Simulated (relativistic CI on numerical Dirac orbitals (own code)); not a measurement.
One change at a time: Ts LXXXI

Base calculation: Dirac-Coulomb-Breit CI, KLI orbitals optimised for each configuration, QED by a radiative potential, unscaled Slater integrals.

CI space (outside the closed core [Ar] 3d10): 4s2.4p6.4d, 4s2.4p6.4f, 4s2.4p5.4d2, 4s2.4p5.4d.4f, 4s.4p6.4d2, 4s.4p6.4d.4f, 4s2.4p6.5s, 4s2.4p6.5p, 4s2.4p5.4d.5s, 4s2.4p6.5d, 4s2.4p6.5f, 4s2.4p6.5g, 4s2.4p5.4d.5p, 4s.4p6.4f.5s, 4p6.4d2.4f, 4s2.4p6.6s, 4s2.4p5.4d.5d, 4p6.4d3, 4p5.4d4, 4p5.4d3.4f, 4p6.4d.4f2, 4p6.4f3, 4p5.4d2.4f2, 4p5.4d.4f3, 4p6.4f2.5s, 4s.4p6.4f2, 4s.4p5.4f3, 4s.4p6.4f.5p, 4s.4p5.4f2.5p, 4p6.4f2.5p. Double excitations out of closed p, d and f shells are left out; levels of such configurations are missing from the list, as are those of other unlisted configurations, and high levels can miss mixing partners. These lack a partner that the ground configuration has and come out too high: 4s2.4p5.4d.5s, 4s2.4p5.4d.5p, 4s2.4p5.4d.5d, 4s2.4p6.5d, 4s2.4p6.5f.

The lowest level and the first level of each name with at least 55 % of one term (blank where a level has no safe partner in the second run):

```csv
Level,Base (eV),Shift (eV)
4s2.4p6.4d 2D_3/2,0.000,0.000
4s2.4p6.4d 2D_5/2,203.335,-203.335
4s2.4p5.4d2 4D°_1/2,327.310,-53.834
4s2.4p5.4d2 4G°_9/2,524.313,-241.724
4s2.4p5.4d2 2H°_11/2,532.941,
4s2.4p5.4d2 2G°_9/2,548.317,
4s2.4p5.4d2 2P°_1/2,582.319,-284.843
4s2.4p6.4f 2F°_5/2,611.873,-217.169
4s2.4p6.4f 2F°_7/2,648.240,-253.536
4s2.4p5.4d2 4G°_11/2,726.570,
4s2.4p5.4d.4f 4G_5/2,884.444,-249.524
4s2.4p5.4d.4f 4D_1/2,904.056,-257.548
```

At this charge energies of transitions that change n are usually good to better than 1 %, and those within a shell (Δn = 0) to a few per cent.

**Question.** One thing was changed in a second run, which moved the levels as shown. Which?
A. non-relativistic limit
B. Breit term removed
C. QED terms removed
D. configuration mixing switched off

**Answer.** A. Non-relativistic limit. Without relativity the fine structure collapses and s electrons lose their extra binding.

LS names give the leading component of a level, which can be under half, so a name can repeat, a term be missing and a line seem to break the LS rules.

Of two timed runs behind this, the shorter took 9.9 s of wall time and the longer 12 s, on one thread of Arm Neoverse V2. The hosts were shared, so the times are rough.
